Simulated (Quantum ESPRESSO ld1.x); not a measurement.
The numbers below are computed, except where a source is named.
Question: Coherent X-ray form factor from a spherical all-electron density. Code: ld1.x of Quantum ESPRESSO 7.5. Model: Dirac Kohn-Sham, PBEsol, spin-unpolarised, spherical densities, point nucleus.

sin(theta)/lambda (1/angstrom)  f0 (electrons)
0.05                                    52.951
0.1                                     52.803
0.15                                    52.558
0.2                                     52.218
0.25                                    51.786
0.3                                     51.265
0.4                                     49.973
0.5                                     48.383
0.6                                     46.542
0.8                                     42.322
1                                       37.748
1.25                                    32.134
1.5                                     27.156
2                                       20.001

The species is in the configuration that NIST lists as its ground one. Which atom or ion scatters so?

Answer: The fermium ion Fm47+, [Kr] 4d10 4f7. Extrapolating in s^2 from the first two rows gives f0(0) = 53.0, near the electron count 53; among species with that count, the fall with angle is slower the higher Z, and the table is that of Z = 100; from so few rows the species is fixed only to a neighbour or two.

Cost: the run behind this needed 0.76 s on one thread (processor not recorded).
